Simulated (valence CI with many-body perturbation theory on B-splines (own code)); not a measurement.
E1 line list for Fm87+

Calculated by relativistic CI+MBPT: three valence electrons over a frozen Dirac-Fock core [Ne], a basis of 11 s, 11 p, 9 d, 7 f, 5 g, 2 h, 1 i functions for each j, with the one-electron correlation potential Σ1, the two-electron term Σ2, the three-electron term Σ3, Breit, model QED; selected CI, second order for the rest (own B-spline code, finite nucleus).

The last digits are not significant, and no measured levels were compared; by estimate large intervals hold to a few tenths of a per cent, small ones and those within an open d or f shell to about a per cent.

Lines 51 to 100 of 277 in falling wavelength, among levels below 342.01 Ry, chosen from the strongest by gf and those to the six lowest levels. Wavelengths and rates use the calculated energies. Electric multipoles are in the length gauge, E1 and E2 with the static RPA response of the core. Weak lines are less certain than strong ones. Lines between different terms over intervals too small for the method are left out, as are lines whose strength nearly cancels. The highest levels of a list are the least certain.

Levels are named by their leading jj configuration (3d3/2^4 stands for four electrons in 3d with j = 3/2), which in mixed levels can hold well under half, so a name can repeat and another be missing. Letters in brackets count levels of one name in rising energy.

```
λ vac (Å)                          Upper                       Lower   A (s⁻¹)  log gf  Branch %
    31.00     (3s 3p1/2 3d3/2) J=3/2 [b]  (3s 3p1/2 3p3/2) J=3/2 [a]  1.23e+08   -4.15       0.0
    21.34     (3s 3p1/2 3d5/2) J=5/2 [b]          (3s^2 3d3/2) J=3/2  2.09e+11   -1.07      15.5
    20.76          (3p1/2^2 3d5/2) J=5/2  (3s 3p1/2 3d3/2) J=3/2 [b]  1.80e+11   -1.16      12.4
    20.63      (3p1/2 3p3/2 3d5/2) J=9/2      (3s 3p3/2 3d3/2) J=7/2  1.41e+11   -1.04       1.3
    20.60     (3s 3p3/2 3d5/2) J=3/2 [a]          (3s 3p3/2^2) J=3/2  4.77e+11   -0.92       7.4
    20.42  (3p1/2 3p3/2 3d5/2) J=5/2 [a]  (3s 3p3/2 3d3/2) J=5/2 [b]  1.31e+11   -1.31       0.9
    20.24     (3s 3p3/2 3d5/2) J=3/2 [a]          (3s 3p3/2^2) J=1/2  1.78e+11   -1.36       2.8
    20.19     (3s 3p1/2 3d5/2) J=5/2 [a]  (3s 3p1/2 3p3/2) J=3/2 [b]  5.27e+08   -3.71       0.0
    19.83     (3s 3d3/2 3d5/2) J=3/2 [b]  (3s 3p3/2 3d3/2) J=1/2 [b]  4.97e+11   -0.93       0.8
    19.81     (3s 3d3/2 3d5/2) J=7/2 [b]  (3s 3p3/2 3d3/2) J=5/2 [c]  1.16e+12   -0.26       2.3
    19.78     (3s 3d3/2 3d5/2) J=5/2 [b]  (3s 3p3/2 3d3/2) J=5/2 [c]  4.35e+11   -0.81       0.7
    19.55         (3s 3p1/2 3d5/2) J=3/2      (3s 3p1/2 3p3/2) J=1/2  1.04e+12   -0.62      37.1
    19.50     (3s 3p1/2 3d5/2) J=5/2 [a]      (3s 3p1/2 3p3/2) J=5/2  4.09e+10   -1.85       2.9
    19.45  (3p1/2 3p3/2 3d5/2) J=3/2 [a]       (3p1/2 3p3/2^2) J=3/2  6.09e+11   -0.86       2.7
    19.44         (3s 3d3/2 3d5/2) J=1/2  (3s 3p3/2 3d3/2) J=1/2 [b]  1.19e+12   -0.87       1.8
    19.32     (3s 3d3/2 3d5/2) J=5/2 [a]  (3s 3p3/2 3d3/2) J=5/2 [b]  1.48e+11   -1.30       0.4
    19.30     (3s 3d3/2 3d5/2) J=5/2 [b]  (3s 3p3/2 3d3/2) J=3/2 [b]  7.31e+11   -0.61       1.2
    19.28  (3p1/2 3p3/2 3d5/2) J=5/2 [b]  (3s 3p3/2 3d3/2) J=3/2 [a]  2.31e+11   -1.11       0.8
    19.21      (3p1/2 3p3/2 3d5/2) J=1/2       (3p1/2 3p3/2^2) J=1/2  1.08e+12   -0.92      13.5
    19.20         (3s 3p3/2 3d5/2) J=1/2          (3s 3p3/2^2) J=1/2  1.54e+12   -0.77      48.2
    19.07     (3s 3p3/2 3d5/2) J=5/2 [a]          (3s 3p3/2^2) J=5/2  1.06e+12   -0.46      12.8
    19.01     (3s 3d3/2 3d5/2) J=7/2 [a]  (3s 3p3/2 3d3/2) J=5/2 [b]  1.54e+12   -0.17       3.9
    18.99     (3s 3p3/2 3d5/2) J=3/2 [b]          (3s 3p3/2^2) J=3/2  2.35e+11   -1.29       0.5
    18.99     (3s 3p1/2 3d5/2) J=5/2 [b]  (3s 3p1/2 3p3/2) J=3/2 [b]  7.96e+11   -0.59      59.1
    18.96  (3p1/2 3p3/2 3d5/2) J=3/2 [b]       (3p1/2 3p3/2^2) J=1/2  7.50e+11   -0.79       2.6
    18.96     (3s 3d3/2 3d5/2) J=3/2 [b]  (3s 3p3/2 3d3/2) J=3/2 [b]  6.50e+11   -0.85       1.1
    18.92     (3s 3p3/2 3d5/2) J=5/2 [b]          (3s 3p3/2^2) J=3/2  2.32e+12   -0.13       4.9
    18.89  (3p1/2 3p3/2 3d5/2) J=5/2 [a]  (3s 3p3/2 3d3/2) J=5/2 [a]  6.99e+11   -0.65       4.7
    18.89     (3s 3d3/2 3d5/2) J=5/2 [a]  (3s 3p3/2 3d3/2) J=3/2 [a]  1.16e+12   -0.43       3.3
    18.87         (3s 3p1/2 3d5/2) J=3/2  (3s 3p1/2 3p3/2) J=3/2 [b]  2.57e+11   -1.26       9.2
    18.86     (3s 3d3/2 3d5/2) J=3/2 [a]       (3p1/2 3p3/2^2) J=1/2  3.05e+11   -1.19       1.0
    18.83             (3s^2 3d5/2) J=5/2          (3s^2 3p3/2) J=3/2  1.48e+12   -0.33     100.0
    18.80         (3s 3p1/2 3d5/2) J=7/2      (3s 3p1/2 3p3/2) J=5/2  1.19e+12   -0.30      95.8
    18.78          (3p1/2^2 3d5/2) J=5/2       (3p1/2^2 3p3/2) J=3/2  8.10e+11   -0.59      55.9
    18.76     (3s 3p3/2 3d5/2) J=7/2 [a]          (3s 3p3/2^2) J=5/2  1.66e+12   -0.15      55.4
    18.74  (3p1/2 3p3/2 3d5/2) J=5/2 [b]       (3p1/2 3p3/2^2) J=3/2  1.78e+12   -0.25       5.8
    18.69     (3s 3p3/2 3d5/2) J=3/2 [b]          (3s 3p3/2^2) J=1/2  1.16e+12   -0.61       2.3
    18.67     (3s 3p1/2 3d5/2) J=5/2 [a]  (3s 3p1/2 3p3/2) J=3/2 [a]  1.36e+12   -0.37      95.4
    18.60  (3p1/2 3p3/2 3d5/2) J=3/2 [b]  (3s 3p3/2 3d3/2) J=1/2 [a]  2.46e+11   -1.29       0.9
    18.59     (3s 3d3/2 3d5/2) J=3/2 [a]  (3s 3p3/2 3d3/2) J=3/2 [a]  2.76e+11   -1.24       0.9
    18.58  (3p1/2 3p3/2 3d5/2) J=7/2 [b]  (3s 3p3/2 3d3/2) J=5/2 [a]  1.53e+12   -0.20       9.7
    18.54     (3s 3p3/2 3d5/2) J=3/2 [a]          (3s 3p3/2^2) J=5/2  2.61e+11   -1.27       4.0
    18.51     (3s 3d3/2 3d5/2) J=3/2 [a]  (3s 3p3/2 3d3/2) J=1/2 [a]  8.14e+11   -0.78       2.7
    18.38     (3s 3p1/2 3d5/2) J=5/2 [b]      (3s 3p1/2 3p3/2) J=5/2  2.73e+11   -1.08      20.3
    18.27         (3s 3p1/2 3d5/2) J=3/2      (3s 3p1/2 3p3/2) J=5/2  3.70e+10   -2.13       1.3
    18.26         (3s 3d3/2 3d5/2) J=9/2      (3s 3p3/2 3d3/2) J=7/2  1.36e+12   -0.17       2.5
    18.17     (3s 3d3/2 3d5/2) J=5/2 [b]  (3s 3p3/2 3d3/2) J=5/2 [b]  2.09e+11   -1.21       0.3
    18.00     (3s 3d3/2 3d5/2) J=7/2 [b]      (3s 3p3/2 3d3/2) J=7/2  2.41e+11   -1.03       0.5
    17.92     (3s 3p3/2 3d5/2) J=7/2 [b]          (3s 3p3/2^2) J=5/2  7.36e+11   -0.55       1.5
    17.64     (3s 3p1/2 3d5/2) J=5/2 [b]  (3s 3p1/2 3p3/2) J=3/2 [a]  5.46e+09   -2.82       0.4
```

Cost: the run behind this took 96 s (wall time) on one thread of Arm Neoverse V1. The host was shared, so the time is rough.
